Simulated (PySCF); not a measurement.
**How methods differ on the ionisation energy of Po**

Po [Xe] 4f14 5d10 6s2 6p4 (3P) → Po⁺ [Xe] 4f14 5d10 6s2 6p3 (4S), as a difference of total energies. Computed with PySCF 2.14 in aug-cc-pwCVTZ-DK3 (11s10p8d5f1g, 125 functions), with scalar relativity by spin-free X2C-1e. The calculations carry no spin-orbit coupling.

```json
{"method": "UHF", "ionisation energy (eV)": "7.280"}
{"method": "PW91", "ionisation energy (eV)": "8.390"}
{"method": "TPSS", "ionisation energy (eV)": "8.296"}
```

Spin-orbit coupling is strong in these open shells (close to jj coupling). The scalar numbers leave it out and a first-order estimate fails, so it can dominate the gap to the real levels.

For comparison: 8.418 eV (measured; NIST Atomic Spectra Database, ionization energies).
